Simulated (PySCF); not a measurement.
# NMR problem set

Level of theory: shieldings: GIAO PBE0/pcSseg-1, GFN2-xTB geometry, in PySCF 2.14.0 with density-fitted response routines (in vacuum, one averaged value for each set of equivalent atoms, single conformer, non-relativistic).

Scale: 1H, 13C vs TMS (reference shieldings calculated alike). Where no couplings were computed, multiplicities follow the n + 1 count of equivalent neighbours, and m marks all less simple cases (inequivalent or close neighbours, rings, F or P nearby). Shifts are as computed. Against solution values, carbons near 30 ppm lie about +3 ppm off and those near 130 ppm about +5 ppm. Of 1211 compounds with measured shifts, 218 miss one by over three times the rms of a fit or turn the order of signals round; such compounds aren't used in these exercises.

Q: C$_{7}$H$_{15}$NSi. 1H NMR (400 MHz, computed): δ 6.41 (m, 1H), 5.39 (br s, 1H), 5.17 (br s, 1H), 4.73 (s, 3H), 4.20 (m, 1H), 4.04 (m, 1H), 3.43 (q, 1H), 1.86 (s, 3H), 1.26 (d, 3H). 13C{1H} NMR (computed): δ 156.9 (C), 144.2 (CH), 118.5 (CH2), 90.4 (CH2), 63.4 (CH), 25.3 (CH3), 22.1 (CH3). Give a structure.

A: `InChI=1S/C7H15NSi/c1-5-8(9)7(4)6(2)3/h5,7H,1-2H2,3-4,9H3/t7-/m1/s1`. Rings plus π bonds: 2 (no ring in the answer). 7 carbon signals for 7 carbons: no two carbons are equivalent. Carbon types of the structure: 1 × C, 2 × CH, 2 × CH2, 2 × CH3, leaving 3 H on heteroatoms. δC 144.2: alkene carbon bearing nitrogen; an sp2 carbon further deshielded by the attached heteroatom. δC 118.5: terminal =CH2 carbon; the olefinic region. δC 90.4: β carbon of an enol-ether or enamine type C=C; the O or N lone pair pushes π density onto this β carbon and shields it. δC 63.4: allylic sp3 CH bonded to N; deshielded by the electronegative neighbour.

The data come from this structure; uniqueness wasn't tested.

Q: C$_{8}$H$_{11}$N. 1H NMR (500 MHz, computed): δ 8.89 (d, 2H), 7.25 (d, 2H), 2.64 (sept, 1H), 1.30 (d, 6H). 13C{1H} NMR (computed): δ 163.9 (C), 156.1 (CH), 126.5 (CH), 40.1 (CH), 26.7 (CH3). Identify the compound.

A: `InChI=1S/C8H11N/c1-7(2)8-3-5-9-6-4-8/h3-7H,1-2H3`. Rings plus π bonds: 4 (1 ring in the answer). 5 carbon signals for 8 carbons: some carbons are equivalent by symmetry or fast rotation. Carbon types of the structure: 1 × C, 5 × CH, 2 × CH3, which accounts for all hydrogens. δC 163.9: substituted aromatic carbon. δC 156.1: aromatic CH next to a ring nitrogen; the adjacent pyridine-type nitrogen withdraws density from it. δC 126.5: aromatic CH; the aromatic region. δH 8.89: hydrogen on an aromatic CH next to a ring nitrogen; ring current plus the neighbouring ring nitrogen.

The data come from this structure; uniqueness wasn't tested.

Timing: of two timed runs behind this (PBE0/pcSseg-1 NMR shielding; inputs of 20 to 24 atoms), the shorter took 36 s of wall time and the longer 97 s, on one thread of Arm Neoverse V1 (where recorded). Some hosts were shared with other jobs.
